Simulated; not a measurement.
Results of a calculation; reference values are marked as such.
The sulfur ion S4+, configuration [He] 2s1.75 2p6 3s2 3p0.25 (fractional occupations, a model configuration). Code: a radial shooting solver on a logarithmic mesh with Libxc functionals. Model: non-relativistic Kohn-Sham, PBE, spin-unpolarised, spherical densities, point nucleus.

Local quantities along the radius. ELF = 1/(1 + alpha^2) is the electron localisation function; alpha = (tau - tau_W)/tau_unif compares the Pauli kinetic energy density with that of the uniform gas.

```
   r/bohr * ELF (the largest magnitude, 1, reaches the edge; | marks zero)
 0.007665 |                                                      *
 0.009901 |                                                      *
  0.01279 |                                                      *
  0.01652 |                                                      *
  0.02134 |                                                      *
  0.02735 |                                                      *
  0.03533 |                                                      *
  0.04563 |                                                      *
  0.05895 |                                                     *
  0.07614 |                                                   *
  0.09836 |                                          *
   0.1271 |                     *
   0.1641 |           *
    0.212 |                   *
   0.2739 |                                    *
   0.3538 |                                             *
    0.457 |                                              *
   0.5903 |                                      *
   0.7625 |           *
    0.985 |    *
    1.272 |                                *
     1.63 |                                                   *
    2.106 |                                                   *
    2.721 |                                  *
    3.514 |  *
     4.54 *
```

On this mesh the ELF has minima near r = 0.16, 0.98 bohr, which separate the shells, and maxima near 0.40 (0.85), 1.9 (0.96).

Self-consistent cycle (total energy in hartree, residual of the potential): 1: -389.678987, 6e+00; 2: -390.903341, 4e+00; 3: -391.680591, 2e-01; 4: -391.682679, 1e-01; 5: -391.683655, 2e-02; 6: -391.683678, 4e-04; 7: -391.683678, 4e-05; 8: -391.683678, 8e-07; 9: -391.683678, 4e-07; 10: -391.683678, 2e-07; 11: -391.683678, 3e-07; 12: -391.683678, 6e-09; 13: -391.683678, 3e-09; 14: -391.683678, 1e-10.

The run behind this took 0.06 s of wall time on one thread (processor not recorded).
